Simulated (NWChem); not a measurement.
System: C3H8BN; SMILES of its parts BC.C(#N)C

```xyz
13

B      0.6841     1.4605     0.0530
H      1.4302     1.5938    -0.8972
H      1.2752     1.6041     1.1054
C     -0.7022     2.2962    -0.0586
H     -1.3913     2.1135     0.7780
H     -1.2540     2.1049    -0.9897
H     -0.4654     3.3680    -0.0454
C     -0.2445    -2.6165     0.0028
C      0.0794    -1.1963     0.0204
N      0.3431    -0.0737     0.0347
H     -1.3279    -2.7524    -0.0750
H      0.1072    -3.0934     0.9233
H      0.2357    -3.1006    -0.8536
```
Atoms are numbered in this order, from 1.

Results from NWChem. Pople sets run with spherical d functions. STO-3G and 3-21G are far too small for this property and stand as cheap habits. Structure relaxed at the B3LYP/6-31G* (spherical d) level. B3LYP is NWChem's, with the RPA form of VWN correlation. Field at 589 nm.

### Question
Order these by “anisotropy (bohr³)”, lowest first: B3LYP/6-31G*; B3LYP/STO-3G; B3LYP/def2-SVP.

### Answer
B3LYP/STO-3G (36.9), B3LYP/6-31G* (44.9), B3LYP/def2-SVP (45.8)
